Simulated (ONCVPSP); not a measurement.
**Ranking ONCV potentials for Pu (Z = 94)**

All share these settings but for the change named:

plutonium (Pu), optimised norm-conserving Vanderbilt (ONCV), made with ONCVPSP 4.0.1 (PW91, scalar-relativistic). Core [Xe] 4f14 5d10, reference 5f6 6s2 6p6 7s1.75 7p0.25. Waves: 6s+7s: rc 2.40 bohr, ncon 3, nbas 7, qcut 5.8 1/bohr, 3 projectors, debl 2.1 Ha; 6p+7p: rc 2.35 bohr, ncon 5, nbas 9, qcut 6 1/bohr, 2 projectors; d scattering state at 0.25 Ha: rc 2.55 bohr, ncon 4, nbas 8, qcut 3.7 1/bohr, 2 projectors, debl 0.7 Ha; 5f: rc 1.55 bohr, ncon 3, nbas 7, qcut 10.7 1/bohr, 3 projectors, debl 0.9 Ha. Local part: polynomial inside 1.35 bohr (lpopt 4, dvloc0 4 Ha). Core correction: Teter function, fcfact 2.5, rcfact 1.65.

In the d channel the program set the typed energies aside and used 0.050, 0.750 Ha.

Test errors are all-electron minus pseudo excitation energies from the reference, over 5f6 6s2 6p6 7s2 7p0; 5f6 6s2 6p6 7s1 7p0; 5f6 6s2 6p6 7s0 7p0; 5f6 6s2 6p6 6d1 7s1 7p0. None of these files shows a bound ghost.

The base gives 15.2 meV.

Of 11 variants that were run, those that failed, showed a ghost or another fault, or gave nearly equal values are left out.

A variant can come out equal or close to the base, since the largest error may sit in a test that the change hardly touches while other tests move.

Rank these variants by their largest absolute test error, smallest first.
A. core correction Teter function, fcfact 2.5, rcfact 1.98
B. s: qcut 7.5
C. core correction Teter function, fcfact 4.9, rcfact 1.65

B (16.0 meV), C (19.9 meV), A (80.0 meV).

Timing: 4 timed runs behind this took 9.2 to 9.5 s of wall time each, on one thread (processor not recorded).
